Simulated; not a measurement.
Question: Species: neutral einsteinium. Configuration: [Rn] 5f12 7s1 (not the ground configuration). Method: scalar-relativistic Kohn-Sham, LDA (Slater exchange, Perdew-Wang correlation), spin-unpolarised, spherical densities, finite nucleus; Fermi nuclear charge, rms radius 5.85 fm (estimated from 0.836 A^(1/3) + 0.57 fm); computed with a radial shooting solver on a logarithmic mesh with Libxc functionals. Some entries of the table are withheld. Estimate them.

orbital  occ.  eigenvalue (eV)  <r> (bohr)
1s          2        -138882.5     0.01221
2s          2        -26725.01     0.05118
2p          6        -21593.55     0.04874
3s          2        -6898.261      0.1323
3p          6        -5497.537      0.1382
3d         10        -4413.763      0.1262
4s          2        -1824.867         (1)
4p          6        -1368.563      0.3095
4d         10              (2)      0.3199
4f         14        -535.9994      0.3101
5s          2              (3)      0.5776
5p          6        -267.0958      0.6549
5d         10        -126.5901      0.7587
6s          2              (4)       1.286
6p          6         -21.4622       1.669
7s          1          -3.2675       4.163
5f         12          -0.5013       1.256

Answer: 
(1) 4s <r> (bohr): 0.2843
(2) 4d eigenvalue (eV): -956.1267
(3) 5s eigenvalue (eV): -413.5012
(4) 6s eigenvalue (eV): -54.1606

Timing: the calculation behind this took 0.45 s of wall time on one thread (processor not recorded).
